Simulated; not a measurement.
Reactions of `C[Te]C=N`.

Program: an electronic-structure code. Geometries: PBE0-D4/def2-TZVP. ΔE: electronic, gas phase. CCSD(T)/CBS is the MP2 limit (def2-TZVPP, def2-QZVPP) plus CCSD(T) − MP2 in def2-TZVPP, frozen cores. This one scheme is used for every species. Double bonds are as drawn, so ΔE can hold a change between cis and trans. Elements past krypton have def2 core potentials. For As, Te outer-core shells are correlated without core-valence functions, which leaves a few kJ/mol of doubt a bond. Scalar relativity is left out up to krypton. Each species was taken in one conformer, which may not be the lowest.

```csv
reaction,CCSD/CBS(def2) (kcal/mol)
`C[Te]C=N` + `[AlH2][SiH3]` → `C[Te][AlH][SiH3]` + `C=N`,-36.7
`C[Te]C=N` → `C=C(N)[TeH]`,1.3
`C[Te]C=N` + `C/C(Cl)=N\[SiH3]` → `N=C[Te][SiH3]` + `C/N=C(/C)Cl`,0.6
`C[Te]C=N` + `O[AsH2]` → `C[Te][AsH]O` + `C=N`,-21.6
`C[Te]C=N` + `C=C(O)BF` → `C[Te]BF` + `C=C(O)C=N`,-18.7
`C[Te]C=N` + `OB(O)[SiH2]F` → `C[Te]B(O)O` + `N=C[SiH2]F`,-19.4
`C[Te]C=N` + SiH₄ → `N=C[Te][SiH3]` + CH₄,-22.9
`C[Te]C=N` + `CBCO` → `CB[Te]C` + `N=CCO`,-24.0
`C[Te]C=N` + `OBO` → `C[Te]B(O)O` + `C=N`,-13.7
`C[Te]C=N` → `C=NC[TeH]`,8.0
```

(1) Give the CCSD(T)/CBS values in the same order. (Estimate.)

Largest T1 diagnostic: 0.014, for `N=C[Te][SiH3]`.

Answers

(1) The calculation gave: -36.5, 1.6, -0.3, -21.6, -19.3, -19.1, -23.5, -24.4, -13.4, 8.0 kcal/mol.

Wall times of runs on species here (5 to 11 atoms): PBE0-D4/def2-TZVPP single point (23 runs), 0.25 to 4.9 s each; PBE0-D4/def2-TZVP vibrational analysis (16 runs), 1.7 s to 3.1 min each. They ran on 2 to 4 threads of various AMD EPYC, Arm Neoverse and Intel Xeon processors (where recorded). Some hosts were shared, and the program was a development build.
